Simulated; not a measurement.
A set of 12 reactions (ligand exchange), with CCSD(T)/CBS values in kJ/mol:

```tsv
reaction	ΔE
`N[SiH](S)Cl` + CH₃OH → `CO[SiH](N)Cl` + H₂S	-46.7
`C[SiH](S)[SeH]` + NH₃ → `C[SiH](N)S` + H₂Se	13.8
`N[SiH]([SiH3])Br` + `C=N` → `C=N[SiH](N)[SiH3]` + HBr	67.0
`O[SiH2][GeH3]` + `[SH][GeH3]` → `[GeH3][S][GeH3]` + `O[SiH3]`	-40.3
`B[N](C)[GeH3]` + `[SH][GeH3]` → `B[S][GeH3]` + `C[NH][GeH3]`	61.4
`[F][Ge]([F])([F])[GeH3]` + `C=CN[SiH2]Cl` → `C=C[N]([GeH3])[SiH2]Cl` + `[F][GeH]([F])[F]`	26.0
`Cl[SiH2]N[Si](Cl)(Cl)Cl` + `CO[SiH2]N` → `CO[SiH2]N[SiH2]Cl` + `N[Si](Cl)(Cl)Cl`	-5.9
`O[SiH2][GeH3]` + `CNC` → `CN(C)[SiH2]O` + GeH₄	-59.4
`CS[S][GeH3]` + `C[NH][InH2]` → `C[N]([GeH3])[InH2]` + `CSS`	34.7
`[SiH3]OC([SiH3])S` + `[OH][Ga]([OH])[SH]` → `[OH][Ga]([SH])[O][SiH3]` + `[SiH3]OCS`	-104.4
`C[SiH](O)[SiH3]` + `OPS` → `OP([SiH3])S` + `C[SiH2]O`	-15.3
`[GeH3][GeH2][GeH2][GeH2][GeH3]` + `NCS` → `NC[S][GeH3]` + `[GeH3][GeH2][GeH2][GeH3]`	-13.0
```

Calculated with an electronic-structure code (gas phase, PBE0-D4/def2-TZVP geometries, no zero-point term in ΔE). CCSD(T)/CBS adds triple-zeta CCSD(T) − MP2 to the extrapolated MP2 energy (def2 sets, frozen cores). This one scheme is used for every species. DFT in def2-TZVPP. B3LYP here is the variant with VWN-RPA as its local correlation; programs differ in this. def2 core potentials past Kr. For Br, Ga, Ge, In, Se outer-core shells are correlated without core-valence functions, which leaves a few kJ/mol of doubt a bond. Scalar relativity is left out up to krypton. One conformer a species, not always the lowest.

(1) Give the mean, mean absolute and largest difference (level minus CCSD(T)/CBS, kJ/mol) for: PBE-D4, r2SCAN-D4, PBE0-D4, B3LYP-D4, ωB97X-V, r2SCAN, PBE0, CCSD/def2-TZVPP, CCSD(T)/def2-TZVPP, MP2/def2-QZVPP, SCS-MP2/def2-QZVPP, HF/CBS(def2), MP2/CBS(def2), CCSD/CBS(def2). (An estimate is asked.)

The largest T1 diagnostic in the set is 0.016, for `C[NH][InH2]` (customary mark 0.02).

CCSD(T)/CBS is a level of theory with its own doubt, and the functionals carry their triple-zeta basis error, so these figures describe this set and don't rank the functionals.

Answers

(1) The calculation gave: 
| level | mean | mean absolute | largest |
| --- | --- | --- | --- |
| PBE-D4 | 7.4 | 8.4 | 20.6 |
| r2SCAN-D4 | 1.8 | 3.9 | 13.0 |
| PBE0-D4 | 5.1 | 5.9 | 14.7 |
| B3LYP-D4 | 1.0 | 3.4 | 13.0 |
| ωB97X-V | -0.1 | 2.6 | 6.2 |
| r2SCAN | 2.0 | 4.3 | 15.1 |
| PBE0 | 5.5 | 7.0 | 21.3 |
| CCSD/def2-TZVPP | -2.1 | 3.3 | -7.8 |
| CCSD(T)/def2-TZVPP | -1.8 | 2.5 | -5.0 |
| MP2/def2-QZVPP | -2.5 | 3.4 | -8.6 |
| SCS-MP2/def2-QZVPP | -3.9 | 4.2 | -8.3 |
| HF/CBS(def2) | -7.4 | 9.7 | -38.4 |
| MP2/CBS(def2) | -1.6 | 3.5 | -8.4 |
| CCSD/CBS(def2) | -0.3 | 1.6 | -5.4 |

Wall-clock times of runs on species here (2 to 17 atoms): PBE-D4/def2-TZVPP single point (46 runs), 0.2 to 24 s each on 2 to 6 threads, plus one NVIDIA H100 GPU for 6 of the runs; r2SCAN-D4/def2-TZVPP single point (46 runs), 0.45 to 13 s each on 2 to 6 threads, plus one NVIDIA H100 GPU for 6 of the runs; MP2/def2-QZVPP single point (35 runs), 4 to 40 s each on 2 to 6 threads, plus one NVIDIA H100 GPU for 7 of the runs; PBE0-D4/def2-TZVP vibrational analysis (36 runs), 2.9 s to 4 min each on 2 to 4 threads, plus one NVIDIA H100 GPU for 3 of the runs. They ran on various AMD EPYC, Arm Neoverse and Intel Xeon processors (where recorded). Some hosts and some GPUs were shared, and the program was a development build.
